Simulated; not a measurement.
Gas-phase electronic energies from the program, PBE0-D4/def2-TZVP geometries. CCSD(T)/CBS adds triple-zeta CCSD(T) − MP2 to the extrapolated MP2 energy (def2 sets, frozen cores). DFT in def2-TZVPP. B3LYP here is the variant with VWN-RPA as its local correlation; programs differ in this. One conformer a species, not always the lowest.

Consider the redistribution: silicon tetrafluoride + `C=C([SiH3])BC` → `CB[Si](F)(F)F` + `C=C(F)[SiH3]`.

```csv
level,ΔE (kJ/mol)
r2SCAN-D4,258.4
B3LYP-D4,251.9
ωB97X-V,248.9
ωB97M-V,259.6
B2PLYP,263.4
CCSD/def2-TZVPP,272.9
HF/CBS(def2),280.0
MP2/CBS(def2),290.5
```

Question: What does CCSD(T)/CBS give? (An estimate is asked.)

Answer: The calculation gave: +273.4 kJ/mol. The listed levels differ from it by -15.0, -21.5, -24.5, -13.8, -10.0, -0.5, 6.6, 17.1 kJ/mol.

Largest T1 diagnostic among the species: 0.013.

The D4 term adds +5.2 kJ/mol with B3LYP and +2.9 kJ/mol with PBE0; it sums over pairs of atoms, weighted by their polarisabilities, and B3LYP, whose exchange is more repulsive, gets the larger term. From PBE to PBE0 (25 % exact exchange), in def2-TZVPP and without D4, ΔE moves by +16.9 kJ/mol.

CCSD(T)/CBS has its own doubt, a few kJ/mol and more with outer-core shells, so smaller differences from it don't rank the levels.

Wall-clock times of runs on species here (5 to 14 atoms): PBE0-D4/def2-TZVPP single point (4 runs), 0.9 to 6 s each; CCSD(T)/def2-TZVPP single point (4 runs), 28 s to 6 min each. They ran on 2 to 4 threads of Arm Neoverse N1 or Arm Neoverse V2 (where recorded). Some hosts were shared with other jobs. The program was a development build.
